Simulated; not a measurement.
Reactions of CH6O2Si (`C[SiH](O)O`).

Isolated molecules relaxed with PBE0-D4/def2-TZVP; ΔE leaves out vibrations. CCSD(T)/CBS adds triple-zeta CCSD(T) − MP2 to the extrapolated MP2 energy (def2 sets, frozen cores). This one scheme is used for every species, atoms too. Functionals use def2-TZVPP. No spin–orbit coupling; open shells (•) take unrestricted orbitals. Spin–orbit coupling would lower the free atoms: a little for Cl. Elements past krypton have def2 core potentials. Bonds to Ge, Te are less sure, by a few kJ/mol each and by 10 to 20 or more in all where they break to atoms, as the def2 sets lack core-valence functions. Scalar relativity is left out up to krypton. One conformer a species, not always the lowest.

```
                                                                 reaction  PBE0-D4 (eV)  r2SCAN-D4 (eV)  CCSD/CBS(def2) (eV)  CCSD(T)/CBS(def2) (eV)
                                  `C[SiH](O)O` + PH₃ → `C[SiH](O)P` + H₂O          0.86            0.97                 0.99                    0.95
                `C[SiH](O)O` + `O[SiH](O)S` → `O[SiH](O)S[SiH](O)O` + CH₄         -0.91           -0.92                -0.82                   -0.86
                             `C[SiH](O)O` + Cl• → `[CH2][SiH](O)O`• + HCl          0.07           -0.05                 0.11                    0.10
`C[SiH](O)O` + `[SiH3]C[SiH](Cl)Cl` → `O[SiH](O)C[SiH](Cl)Cl` + `C[SiH3]`         -0.12           -0.12                -0.09                   -0.10
                          `C[SiH](O)O` + `C=CF` → `C=C(F)[SiH](O)O` + CH₄          0.03            0.00                 0.04                    0.02
                    `C[SiH](O)O` + `O[SiH2]F` → `O[SiH](O)O[SiH2]F` + CH₄         -1.31           -1.39                -1.42                   -1.40
                        `C[SiH](O)O` + silanol → `C[SiH](O)O[SiH3]` + H₂O         -0.20           -0.18                -0.24                   -0.24
             `C[SiH](O)O` + `N[CH2][GeH3]` → `CN[CH2][GeH3]` + `O[SiH2]O`          0.80            0.83                 0.79                    0.79
                        `C[SiH](O)O` + `CB[TeH]` → `CB[Te]C` + `O[SiH2]O`          0.49            0.51                 0.44                    0.42
        `C[SiH](O)O` + `F[C](F)F`• → `[CH2][SiH](O)O`• + trifluoromethane         -0.07           -0.09                -0.23                   -0.20
```

Largest T1 diagnostic: 0.014, for `F[C](F)F`•.

Wall-clock times of runs on species here (2 to 13 atoms): PBE0-D4/def2-TZVPP single point (25 runs), 0.2 to 13 s each on 2 to 4 threads, plus one NVIDIA H100 GPU for 3 of the runs; r2SCAN-D4/def2-TZVPP single point (25 runs), 0.45 to 17 s each on 2 to 4 threads, plus one NVIDIA H100 GPU for 3 of the runs; CCSD(T)/def2-TZVPP single point (25 runs), 0.25 s to 16 min each on 2 to 4 threads, plus one NVIDIA H100 GPU for 4 of the runs; PBE0-D4/def2-TZVP relaxation (25 runs), 0.65 s to 2.8 min each on 2 to 4 threads, plus one NVIDIA H100 GPU for 3 of the runs; PBE0-D4/def2-TZVP vibrational analysis (18 runs), 0.8 s to 4 min each on 2 to 4 threads. They ran on various AMD EPYC, Arm Neoverse and Intel Xeon processors (where recorded). Some hosts and some GPUs were shared, and the program was a development build.
